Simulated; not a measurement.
A structure relaxed at PBE-D4/def2-SVP, charge -1, singlet:

Cartesian coordinates in Å:
```
Ag -0.001 0.001 0.000
Ag -1.828 -1.986 -0.583
Ag -1.192 -1.089 2.240
Ag 1.191 1.091 -2.241
Ag 1.828 1.987 0.583
Ag 2.691 -0.496 -0.449
Ag 0.613 -2.614 0.692
Ag -0.613 2.616 -0.693
Ag -2.692 0.497 0.449
Ag -0.599 1.747 2.151
Ag 1.604 -0.327 2.313
Ag -1.605 0.328 -2.314
Ag 0.598 -1.745 -2.151
C -3.095 -3.394 -1.296
O -3.836 -4.213 -1.645
C -1.895 -1.695 4.039
O -2.332 -2.082 5.039
C 1.892 1.698 -4.041
O 2.327 2.086 -5.042
C 3.100 3.389 1.300
O 3.845 4.202 1.653
```

(1) Give its formula and point group.

(2) Summarise the bond lengths by kind (pairs closer than 1.2 times the sum of covalent radii, bridged metal pairs left out).

## Answers

(1) Ag₁₃C₄O₄⁻ (started as a model of: Ag13(CO)4). Point group D2h (tolerance 0.1 Å).

(2) 42 × Ag–Ag 2.76 to 3.18 Å; 4 × C–O 1.16 Å; 4 × Ag–C 2.02 Å.

In the def2 sets Ag takes a core potential; there is no spin–orbit coupling. Single mean-field runs in def2-SVP are fitted with def2-universal-jkfit. The restricted singlet is unstable towards broken spin symmetry in Hartree–Fock (as tested in another run); at PBE-D4/def2-SVP this wasn't settled.

The PBE-D4/def2-SVP relaxation behind this (21 atoms in its input) took 69 s of wall time on one NVIDIA H100 GPU, with 2 threads of AMD EPYC 7R13. Command: `dft run in.yaml --threads 2 --pin off --events-out ev --progress --plain --max-ram 32768MiB --backend cuda --devices 0, --max-vram 18GiB`. The host and GPU were shared with other jobs. The program was a development build.
